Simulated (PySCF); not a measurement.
**Working with the constants of AcO**

UHF constants of AcO, doublet, about 0.2 electrons in the 5f shell (Mulliken) (PySCF, spin-free X2C with a Gaussian nucleus, basis sets Ac ANO-RCC-VDZP, O ANO-RCC-VDZP; masses 227.0277 and 15.9949 u):

| Item | Value |
| --- | --- |
| ωe | 792.0 cm⁻¹ |
| ωexe | 1.7 cm⁻¹ |
| Be | 0.29647 cm⁻¹ |
| αe | 0.00108 cm⁻¹ |
| D (centrifugal) | 1.66e-07 cm⁻¹ |

**Question.** Give the vibrational terms G(v) and spacings up to v = 6.

**Answer.** G(v) = ωe(v+½) − ωexe(v+½)².

```tsv
v	G(v) (cm⁻¹)	G(v) − G(v−1)	Bv (cm⁻¹)
0	396		0.2959
1	1184	789	0.2949
2	1969	785	0.2938
3	2751	782	0.2927
4	3530	778	0.2916
5	4305	775	0.2905
6	5076	772	0.2894
```

Spin–orbit coupling is left out, which matters for elements this heavy, above all for dissociation energies. Hartree–Fock leaves out correlation, which carries a large part of most bond energies and some tenths to 1 eV of ionisation energies. With d or f electrons several states lie close, and the lowest PBE0 determinant need not be the measured ground state.
